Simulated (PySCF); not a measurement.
# TDDFT excited states: C2H8BN

Species: BH2(NMe2), C2H8BN.
SMILES: `BN(C)C`

Computed with TDDFT CAM-B3LYP/def2-SVPD, vertical, gas phase, core orbitals frozen in the response (PySCF). Isolated species at its PBE0-D3(BJ)/def2-SVP geometry, gas phase.

Problem. What does the calculation give for the low-lying excited states?

Solution. 

```json
{"state": "S1", "E (eV)": "6.99", "E (kJ/mol)": "675", "λ (nm)": "177.3", "f": "0.0084", "|μ| (D)": "0.56", "main configurations (H = HOMO, L = LUMO)": "H→L (94%)"}
{"state": "S2", "E (eV)": "7.07", "E (kJ/mol)": "683", "λ (nm)": "175.3", "f": "0.279", "|μ| (D)": "3.23", "main configurations (H = HOMO, L = LUMO)": "H→L+1 (98%)"}
{"state": "S3", "E (eV)": "7.21", "E (kJ/mol)": "695", "λ (nm)": "172.1", "f": "0.0000", "|μ| (D)": "0.01", "main configurations (H = HOMO, L = LUMO)": "H-1→L+1 (98%)"}
{"state": "S4", "E (eV)": "8.20", "E (kJ/mol)": "791", "λ (nm)": "151.2", "f": "0.0000", "|μ| (D)": "0.00", "main configurations (H = HOMO, L = LUMO)": "H→L+3 (98%)"}
{"state": "S5", "E (eV)": "8.30", "E (kJ/mol)": "801", "λ (nm)": "149.4", "f": "0.047", "|μ| (D)": "1.22", "main configurations (H = HOMO, L = LUMO)": "H→L+2 (94%)"}
{"state": "S6", "E (eV)": "8.64", "E (kJ/mol)": "834", "λ (nm)": "143.5", "f": "0.0022", "|μ| (D)": "0.26", "main configurations (H = HOMO, L = LUMO)": "H→L+4 (91%)"}
{"state": "S7", "E (eV)": "8.70", "E (kJ/mol)": "840", "λ (nm)": "142.4", "f": "0.062", "|μ| (D)": "1.37", "main configurations (H = HOMO, L = LUMO)": "H-1→L (89%), H-1→L+2 (8%)"}
{"state": "S8", "E (eV)": "9.00", "E (kJ/mol)": "869", "λ (nm)": "137.7", "f": "0.0082", "|μ| (D)": "0.49", "main configurations (H = HOMO, L = LUMO)": "H-2→L+1 (73%), H→L+5 (16%)"}
{"state": "S9", "E (eV)": "9.06", "E (kJ/mol)": "874", "λ (nm)": "136.8", "f": "0.013", "|μ| (D)": "0.61", "main configurations (H = HOMO, L = LUMO)": "H→L+5 (60%), H-2→L+1 (19%), H→L+8 (15%)"}
{"state": "S10", "E (eV)": "9.23", "E (kJ/mol)": "890", "λ (nm)": "134.4", "f": "0.0014", "|μ| (D)": "0.20", "main configurations (H = HOMO, L = LUMO)": "H→L+7 (89%)"}
```

Triplets (Tamm–Dancoff): T1 5.26 eV, H→L+1 (94%); T2 6.58 eV, H-1→L+1 (96%); T3 6.87 eV, H→L (91%); T4 8.09 eV, H→L+3 (94%).

The lowest singlet comes at 177 nm (675 kJ/mol) in the vacuum ultraviolet; it is weak; its leading configuration is HOMO→LUMO (94%). The strongest level in the table is S2 at 7.07 eV (175 nm, f = 0.279). Löwdin shares by element: HOMO nitrogen 50%, carbon 19%, boron 14% (atoms not listed hold the other 17%); LUMO boron 32%, carbon 29%, hydrogen 6% or more (atoms not listed hold the other 32%). The oscillator strengths of these states sum to 0.421; summed over the whole spectrum of an exact calculation they would give the number of electrons, 32 (Thomas–Reiche–Kuhn). Of the 10 states listed, 4 reach f = 0.01 and 2 stay under 0.0005. Orbital energies (eV): HOMO-3 -12.11, HOMO-2 -11.85, HOMO-1 -10.27, HOMO -8.81, LUMO 1.22, LUMO+1 1.29, LUMO+2 2.09. Only the lowest 10 singlets were computed, as vertical energies without vibronic structure.

The run took 15 s wall (with the writing of density and orbital grids) on an Arm Neoverse V1 with one thread, shared host with 64 logical CPUs at a one-minute load of 37, and the process peaked at 0.68 GiB of memory.


